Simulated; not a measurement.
Isolated molecules relaxed with PBE0-D4/def2-TZVP; ΔE leaves out vibrations. CBS: MP2 limit from def2 TZ/QZ plus the TZ coupled-cluster correction, frozen cores. Functionals use def2-TZVPP. B3LYP here is the variant with VWN-RPA as its local correlation; programs differ in this. Each species was taken in one conformer, which may not be the lowest.

Reaction (formal exchange of groups at the Si–N bond): `BC[SiH2][NH][AlH2]` + `C=C=NCS` → `BC[SiH2]N=C=C` + `[AlH2][NH]CS`

```tsv
level	ΔE (kJ/mol)	difference from CCSD(T)/CBS
B2PLYP	-1.9	-3.6
PBE	-2.8	-4.5
PBE0	-2.3	-4.0
B3LYP	-3.8	-5.5
HF/def2-TZVPP	-3.9	-5.6
MP2/def2-TZVPP	0.2	-1.5
SCS-MP2/def2-TZVPP	1.0	-0.7
CCSD/def2-TZVPP	2.0	0.3
SCS-MP2/def2-QZVPP	0.6	-1.1
HF/CBS(def2)	-3.8	-5.5
CCSD(T)/CBS	1.7	0
```

Largest T1 diagnostic among the species: 0.013.

In def2-TZVPP, CCSD(T) changes the Hartree–Fock value by +6.4 kJ/mol (the triples alone add +0.6 kJ/mol) and MP2 changes it by +4.1 kJ/mol.

CCSD(T)/CBS has its own doubt, a few kJ/mol and more with outer-core shells, so smaller differences from it don't rank the levels.

Wall times of runs on species here (10 to 14 atoms): PBE0-D4/def2-TZVPP single point (4 runs), 3 to 4.4 s each; CCSD(T)/def2-TZVPP single point (4 runs), 76 s to 19 min each. They ran on 2 to 4 threads of AMD EPYC 9R14 or Arm Neoverse V1. The hosts were shared, and the program was a development build.
